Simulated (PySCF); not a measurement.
An unknown gives this computed stick spectrum. Level of theory: TDDFT CAM-B3LYP/def2-SVPD, vertical, gas phase, core orbitals frozen in the response in PySCF 2.14.0, density-fitted response routines. Geometries: GFN2-xTB, one conformer each.

```tsv
state	E (eV)	λ (nm)	f
S1	5.41	229.4	0.325
S2	5.71	217.3	0.136
S3	5.89	210.6	0.198
S4	6.93	178.9	0.012
S5	7.11	174.3	0.0013
S6	7.17	172.9	0.0053
S7	7.43	166.8	0.0003
S8	7.51	165.0	0.023
```

Triplets computed (Tamm–Dancoff): 3.19, 4.91, 5.36 eV.

Task: Which structure fits? All have the formula C6H9OP.
A. `CC1=C[PH](=O)C=C1C`
B. `C=CC1=C[P@@H](=O)CC1`
C. `C#C[P@@H](=O)C1CCC1`
D. `C=CC1=C(C)P1CO`

Result: B. Its S1 lies at 5.41 eV; the nearest of the others has S1 at 6.10 eV. S1 is HOMO→LUMO (78%), HOMO-2→LUMO (14%). Löwdin shares by element: HOMO carbon 72% or more (atoms not listed hold the other 28%); LUMO carbon 75% or more (atoms not listed hold the other 25%). At the same level the other candidates give, for their lowest levels:
- `C=CC1=C(C)P1CO`: 4.50 eV (f 0.143); 5.18 eV (f 0.001); 5.21 eV (f 0.012); 5.77 eV (f 0.118); 5.90 eV (f 0.036); T1 2.99 eV; HOMO -7.44, LUMO -0.17 eV
- `C#C[P@@H](=O)C1CCC1`: 6.10 eV (f 0.000); 6.30 eV (f 0.002); 6.35 eV (f 0.002); 6.59 eV (f 0.007); 6.88 eV (f 0.065); T1 5.05 eV; HOMO -9.19, LUMO 0.61 eV
- `CC1=C[PH](=O)C=C1C`: 4.21 eV (f 0.016); 5.05 eV (f 0.001); 5.08 eV (f 0.019); 6.63 eV (f 0.071); 6.65 eV (f 0.001); T1 2.68 eV; HOMO -8.33, LUMO -0.82 eV

Time and hardware: 4 timed runs behind this (TDDFT CAM-B3LYP/def2-SVPD; inputs of 17 atoms) took 58 s to 2.5 min of wall time each, on one thread of Arm Neoverse V1 or Arm Neoverse V2 (where recorded). Some hosts were shared with other jobs, which can slow a run.
